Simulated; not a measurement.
Compare A (`B[CH2][GeH2][F]`) with its isomer B (`FB[CH2][GeH3]`).

Computed with an electronic-structure code on PBE0-D4/def2-TZVP structures; ΔE is electronic, products minus reactants. CCSD(T)/CBS is the MP2 limit (def2-TZVPP, def2-QZVPP) plus CCSD(T) − MP2 in def2-TZVPP, frozen cores. DFT in def2-TZVPP. B3LYP here is the variant with VWN-RPA as its local correlation; programs differ in this. For Ge outer-core shells are correlated without core-valence functions, which leaves a few kJ/mol of doubt a bond. Scalar relativity is left out up to krypton. Each species was taken in one conformer, which may not be the lowest.

A:

Z-matrix (Å, degrees):
```
C
Ge 1 1.964
B 1 1.533 2 108.5
H 1 1.093 2 102.9 3 -122.5
H 1 1.093 2 102.8 3 122.4
F 2 1.744 1 104.3 3 -179.9
H 2 1.535 1 113.4 3 -65.3
H 2 1.535 1 113.5 3 65.5
H 3 1.198 1 120.6 2 87.8
H 3 1.198 1 120.7 2 -88.3
```

B:

```xyz
10

F     1.552   -1.663   -0.930
B     1.333   -0.367   -0.725
C    -0.099    0.192   -0.806
Ge   -0.888    0.177    1.009
H     2.292    0.295   -0.434
H    -0.766   -0.405   -1.433
H    -0.124    1.238   -1.117
H    -0.033    1.024    1.965
H    -2.303    0.772    0.932
H    -0.963   -1.264    1.537
```

(1) Which is lower in electronic energy at CCSD(T)/CBS, and by how much? (Best estimate.)

(2) Give E(B) − E(A) in kJ/mol with PBE-D4, HF/def2-TZVPP, B3LYP, B3LYP-D4, CCSD/def2-TZVPP, ωB97M-V, PBE0-D4. (An estimate is asked.)

Largest T1 diagnostic: 0.012.

Answers

(1) The calculation gave: B, by 87.4 kJ/mol.

(2) Computed: PBE-D4 -91.1, HF/def2-TZVPP -81.8, B3LYP -88.0, B3LYP-D4 -88.0, CCSD/def2-TZVPP -88.7, ωB97M-V -88.7, PBE0-D4 -91.4. None reverses the order clearly.

In def2-TZVPP, CCSD(T) changes the Hartree–Fock value by −7.5 kJ/mol (the triples alone add −0.6 kJ/mol) and MP2 changes it by −5.4 kJ/mol.

Wall-clock times of runs on species here (10 atoms): PBE-D4/def2-TZVPP single point (2 runs), 2.1 to 3.3 s each; B3LYP-D4/def2-TZVPP single point (2 runs), 3.1 to 5.5 s each; B97M-V/def2-TZVPP single point, 8.5 s; MP2/def2-QZVPP single point (2 runs), 15 to 25 s each; PBE0-D4/def2-TZVP relaxation (2 runs), 28 to 51 s each; PBE0-D4/def2-TZVP vibrational analysis, 2.4 min. They ran on 4 threads of Intel Xeon Platinum 8488C or virtual AMD Turin. The hosts were shared, and the program was a development build.
